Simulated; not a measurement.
All-electron atom: No88+ in [Ne] 3s2 3p2. Calculated with a radial shooting solver on a logarithmic mesh with Libxc functionals: Dirac Kohn-Sham, PBE, spin-unpolarised, spherical densities, finite nucleus; open shells are shared between the two j in proportion to 2j + 1; Fermi nuclear charge, rms radius 5.9 fm (estimated from 0.836 A^(1/3) + 0.57 fm).

Radial electron density D(r) = 4 pi r^2 rho(r):

| r (bohr) | D(r) (e/bohr) |
|---|---|
| 0.0007532 | 29.05 |
| 0.0008425 | 33.25 |
| 0.0009349 | 37.60 |
| 0.001046 | 42.82 |
| 0.00116 | 48.17 |
| 0.001287 | 54.03 |
| 0.00144 | 60.93 |
| 0.001598 | 67.88 |
| 0.001773 | 75.33 |
| 0.001983 | 83.90 |
| 0.0022 | 92.28 |
| 0.002442 | 101.0 |
| 0.002731 | 110.6 |
| 0.00303 | 119.6 |
| 0.003389 | 129.1 |
| 0.003761 | 137.5 |
| 0.004173 | 145.4 |
| 0.004668 | 152.8 |
| 0.005179 | 158.4 |
| 0.005747 | 162.5 |
| 0.006428 | 165.0 |
| 0.007132 | 165.4 |
| 0.007914 | 163.9 |
| 0.008852 | 160.3 |
| 0.009822 | 155.5 |
| 0.01099 | 149.2 |
| 0.01219 | 143.2 |
| 0.01353 | 137.8 |
| 0.01513 | 133.9 |
| 0.01679 | 132.7 |
| 0.01863 | 134.6 |
| 0.02083 | 140.1 |
| 0.02312 | 147.9 |
| 0.02586 | 157.8 |
| 0.02869 | 166.6 |
| 0.03184 | 172.8 |
| 0.03561 | 174.1 |
| 0.03951 | 168.8 |
| 0.04384 | 156.8 |
| 0.04904 | 137.6 |
| 0.05441 | 116.2 |
| 0.06038 | 94.65 |
| 0.06753 | 74.79 |
| 0.07494 | 61.64 |
| 0.08382 | 53.59 |
| 0.093 | 50.29 |
| 0.1032 | 48.42 |
| 0.1154 | 45.19 |
| 0.1281 | 39.58 |
| 0.1421 | 31.62 |
| 0.159 | 22.00 |
| 0.1764 | 13.85 |
| 0.1957 | 7.646 |
| 0.2189 | 3.433 |
| 0.2429 | 1.387 |
| 0.2717 | 0.4315 |
| 0.3015 | 0.1200 |
| 0.3345 | 0.02717 |
| 0.3741 | 0.004258 |
| 0.4151 | 0.0005878 |

D(r) has 2 maxima, at r = 0.00691, 0.0345 bohr, and minima at 0.0167 bohr, inside which lie 2.21 electrons.

The calculation behind this took 0.08 s on one thread (processor not recorded).
